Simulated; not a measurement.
Reactions of CH6BNSi, SMILES `N=CB[SiH3]`.

Isolated molecules relaxed with PBE0-D4/def2-TZVP; ΔE leaves out vibrations. CBS: MP2 limit from def2 TZ/QZ plus the TZ coupled-cluster correction, frozen cores. This one scheme is used for every species. Functionals use def2-TZVPP. One conformer a species, not always the lowest.

```
                                                       reaction  HF/CBS(def2) (kJ/mol)  ωB97X-V (kJ/mol)  CCSD/CBS(def2) (kJ/mol)
                      `N=CB[SiH3]` + `BO` → `BOB[SiH3]` + `C=N`                   -121              -104                     -106
                                   `N=CB[SiH3]` → `B1CN[SiH2]1`                    -46               -69                      -65
                        `N=CB[SiH3]` + H₂O → `OB[SiH3]` + `C=N`                   -147              -142                     -136
`N=CB[SiH3]` + `C=C(F)[SiH2]N` → `C=C(F)B[SiH3]` + `N=C[SiH2]N`                    -20               -22                      -21
                            `N=CB[SiH3]` + NH₃ → `N=CBN` + SiH₄                   -176              -169                     -168
              `N=CB[SiH3]` + `N=C=CN` → `N=C=CNB[SiH3]` + `C=N`                   -151              -158                     -159
                        `N=CB[SiH3]` + `COC` → `COCBC=N` + SiH₄                    -35               -32                      -32
                            `N=CB[SiH3]` + BH₃ → `BBC=N` + SiH₄                    -18               -24                      -20
                            `N=CB[SiH3]` + H₂O → `N=CBO` + SiH₄                   -193              -187                     -181
                      `N=CB[SiH3]` + `CBF` → `CB(F)BC=N` + SiH₄                      6                 1                        4
```

Task: Give the CCSD(T)/CBS values in the same order. (An estimate is asked.)

Result: the program gave: -104, -63, -136, -22, -168, -162, -32, -21, -182, 3 kJ/mol.

Largest T1 diagnostic: 0.016, for `N=C=CNB[SiH3]`.

Wall times of runs on species here (3 to 14 atoms): PBE0-D4/def2-TZVPP single point (22 runs), 0.2 to 5.5 s each; wB97X-V/def2-TZVPP single point (22 runs), 0.5 to 16 s each; PBE0-D4/def2-TZVP relaxation (22 runs), 0.8 s to 2.4 min each; CCSD(T)/def2-TZVPP single point (22 runs), 0.3 s to 17 min each; PBE0-D4/def2-TZVP vibrational analysis (18 runs), 0.8 s to 4 min each. They ran on 2 to 4 threads of various AMD EPYC, Arm Neoverse and Intel Xeon processors (where recorded). Some hosts were shared with other jobs. The program was a development build.
